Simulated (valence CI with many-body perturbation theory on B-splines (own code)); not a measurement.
## Th LXXXV: calculated level list

Computed by valence CI with perturbative core correlation (CI+MBPT): four valence electrons over a frozen Dirac-Fock core [He], a basis of 11 s, 11 p, 9 d, 7 f, 5 g, 2 h, 1 i functions for each j, with the one-electron correlation potential Σ1, the two-electron term Σ2, the three-electron term Σ3, Breit, model QED; selected CI, second order for the rest (own B-spline code, finite nucleus).

The last digits are not significant, and no measured levels were compared; by estimate large intervals hold to a few tenths of a per cent, small ones and those within an open d or f shell to about a per cent. Among the levels kept, up to 310 cm⁻¹ of a level comes from second order outside the variational space, and about a tenth of that is noise between levels of different J, which matters for small intervals.

Levels 91 to 98 of 98, with energies above the lowest level, (2s^2 2p1/2^2) J=0. "Leading %" is the weight of the configuration and term that name the level; weights of strongly mixed levels are sums over their largest components and can fall short. In the jj column 3d3/2^4 stands for four electrons in 3d with j = 3/2. Lifetimes count E1, E2, E3, M1 and M2 decay at the calculated energies, and are blank where another channel may lead or the interval is too uncertain; long ones can be off by a factor of two.

| No. | Configuration | Term | J | E (eV) | Leading % | Lifetime | Second component | Leading jj |
| --- | --- | --- | --- | --- | --- | --- | --- | --- |
| 91 | 2s.2p2.3p | 3D° | 3 | 22050 | 47 | 1.40 fs | 32 % 2s.2p2.3p 3F° | 2s 2p1/2 2p3/2 3p3/2 (96 %) |
| 92 | 2s.2p2.3d | 3D | 3 | 22055 | 34 | 250 as | 28 % 2s.2p2.3d 3F | 2s 2p1/2 2p3/2 3d3/2 (99 %) |
| 93 | 2s.2p2.3d | 3D | 2 | 22065 | 35 | 219 as | 17 % 2s.2p2.3d 5P | 2s 2p1/2 2p3/2 3d3/2 (100 %) |
| 94 | 2s.2p2.3p | 3P° | 0 | 22068 | 79 | 7.57 fs | 20 % 2s.2p2.3p 1S° | 2s 2p1/2 2p3/2 3p3/2 (100 %) |
| 95 | 2s.2p2.3p | 1D° | 2 | 22073 | 43 | 1.85 fs | 20 % 2s.2p2.3p 3D° | 2s 2p1/2 2p3/2 3p3/2 (99 %) |
| 96 | 2s.2p2.3p | 3S° | 1 | 22075 | 34 | 1.64 fs | 26 % 2s.2p2.3p 3D° | 2s 2p1/2 2p3/2 3p3/2 (99 %) |
| 97 | 2s.2p2.3d | 3P | 1 | 22078 | 34 | 209 as | 29 % 2s.2p2.3d 5P | 2s 2p1/2 2p3/2 3d3/2 (100 %) |
| 98 | 2s.2p2.3p | 3P° | 1 | 22083 | 48 | 4.17 fs | 27 % 2s.2p2.3p 1P° | 2s 2p1/2 2p3/2 3p3/2 (97 %) |

Timing: the calculation behind this took 2.7 min of wall time on one thread of AMD EPYC 9R45 (Zen 5). The host was shared, so the time is rough.
